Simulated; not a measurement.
Start from `[NH2][AlH][O]C[SiH3]` and change one atom or group to get `[SiH3]CO[SiH3]`.

PBE0-D4/def2-TZVP geometries, multiplicity 1. Each molecule was computed in one conformer, which needn't be the lowest.

| property | `[NH2][AlH][O]C[SiH3]` |
| --- | --- |
| LUMO energy (B3LYP/def2-TZVPP) / eV | -0.17 |
| HOMO–LUMO gap (PBE0/def2-TZVPP) / eV | 7.37 |
| size of the dipole moment (PBE/def2-TZVPP) / D | 1.85 |
| HOMO energy (B3LYP/def2-TZVPP) / eV | -7.07 |
| HOMO–LUMO gap (PBE/def2-TZVPP) / eV | 5.20 |
| size of the dipole moment (ωB97M-V/def2-TZVPP) / D | 1.84 |

What does the change do to each property? (Best estimate.)

The calculation gave: 
```json
{"property": "LUMO energy (B3LYP/def2-TZVPP) / eV", "`[SiH3]CO[SiH3]`": "-0.17", "shift": "0.00"}
{"property": "HOMO–LUMO gap (PBE0/def2-TZVPP) / eV", "`[SiH3]CO[SiH3]`": "8.38", "shift": "1.01"}
{"property": "size of the dipole moment (PBE/def2-TZVPP) / D", "`[SiH3]CO[SiH3]`": "1.01", "shift": "-0.84"}
{"property": "HOMO energy (B3LYP/def2-TZVPP) / eV", "`[SiH3]CO[SiH3]`": "-8.12", "shift": "-1.05"}
{"property": "HOMO–LUMO gap (PBE/def2-TZVPP) / eV", "`[SiH3]CO[SiH3]`": "6.00", "shift": "0.80"}
{"property": "size of the dipole moment (ωB97M-V/def2-TZVPP) / D", "`[SiH3]CO[SiH3]`": "1.07", "shift": "-0.77"}
```

The zero-point energy changes by -19.7 kJ/mol with -3 modes. Dipoles are sizes alone; their direction can turn.

Positive LUMOs are unbound, so they and the gaps depend on the basis.

B3LYP here is the variant with VWN-RPA as its local correlation; programs differ in this.

Wall times of runs on species here (12 to 13 atoms): PBE0-D4/def2-TZVPP single point (2 runs), 1.6 to 2.5 s each; B97M-V/def2-TZVPP single point (2 runs), 3.8 to 8 s each; wB97M-V/def2-TZVPP single point (2 runs), 4.8 to 10 s each; PBE0-D4/def2-TZVP relaxation (2 runs), 16 to 43 s each; PBE0-D4/def2-TZVP vibrational analysis (2 runs), 78 s to 1.8 min each. They ran on 4 threads of AMD EPYC 9R45 or Arm Neoverse V2. The hosts were shared with other jobs. The program was a development build.
